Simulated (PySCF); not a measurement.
C4H7FSi, SMILES C[Si@H]1C=C[C@H]1F. Heavy atoms are numbered as in [CH3:1][Si@H:2]1[CH:3]=[CH:4][C@H:5]1[F:6]. Hydrogens are named by the atom that carries them.

Coordinates come from a B3LYP-D3(BJ)/def2-SVP optimisation. The structure was generated by enumeration; whether it is a known compound was not checked.

Level of theory: CAM-B3LYP/def2-TZVP in PySCF.

Atomic charges (e), one atom of each kind:

| atom | Mulliken | Löwdin | IAO | meta-Löwdin |
|---|---|---|---|---|
| C1 (CH3) | -0.46 | -0.45 | -0.72 | -0.59 |
| Si2 (SiH) | 0.33 | 0.35 | 0.96 | 0.79 |
| C3 (CH) | -0.26 | -0.20 | -0.43 | -0.35 |
| C4 (CH) | -0.09 | -0.15 | -0.13 | -0.10 |
| C5 (CH) | 0.03 | -0.37 | -0.09 | -0.03 |
| F6 | -0.26 | 0.07 | -0.35 | -0.34 |
| H on C1 | 0.13 | 0.13 | 0.16 | 0.13 |
| H on Si2 | -0.06 | -0.03 | -0.15 | -0.12 |
| H on C3 | 0.13 | 0.12 | 0.15 | 0.12 |
| H on C4 | 0.13 | 0.13 | 0.14 | 0.12 |
| H on C5 | 0.10 | 0.13 | 0.14 | 0.11 |

Computed Mayer and Wiberg (Löwdin basis) orders of the bonds:
| bond | Mayer | Wiberg |
|---|---|---|
| C1–Si2 | 0.97 | 1.20 |
| Si2–C3 | 0.98 | 1.07 |
| C3–C4 | 1.80 | 2.00 |
| Si2–C5 | 0.93 | 0.96 |
| C4–C5 | 0.94 | 1.20 |
| C5–F6 | 0.95 | 1.61 |
